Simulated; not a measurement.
The numbers below are computed, except where a source is named.
Polarisability of the thorium ion Th+, [Rn] 6d1 7s2, at imaginary frequency. Code: a radial shooting solver on a logarithmic mesh with Libxc functionals. Model: scalar-relativistic Kohn-Sham, LB94 model potential, spin-polarised, spherical densities, finite nucleus; open shells are filled with parallel spins first (spin-orbit coupling, left out, can overturn this in heavy ions); Fermi nuclear charge, rms radius 5.7848 fm. Response by self-consistent Sternheimer equations with the Hartree and adiabatic LDA kernel, the relativistic mass of each level held fixed and spin-orbit coupling left out.

w (hartree)  alpha1(iw) (bohr^3)
0.00266                    72.86
0.0143                     72.55
0.0360                     70.87
0.0697                     65.99
0.118                      56.46
0.186                      43.44
0.280                      30.54
0.413                      20.41
0.605                      13.32
0.892                      8.445
1.35                       5.046
2.12                       2.748
3.59                       1.310
6.94                      0.4854
17.5                      0.1102

Static values: alpha1 = 72.87 bohr^3 (10.80 angstrom^3; uncoupled 126.4). C6 = 985.7, triple-dipole C9 = 50120 atomic units. One-pole (London) frequency 4 C6 / (3 alpha1^2) = 0.247 hartree, against 0.502 for minus the highest occupied eigenvalue.

The run behind this took 3.1 s of wall time on one thread (processor not recorded).
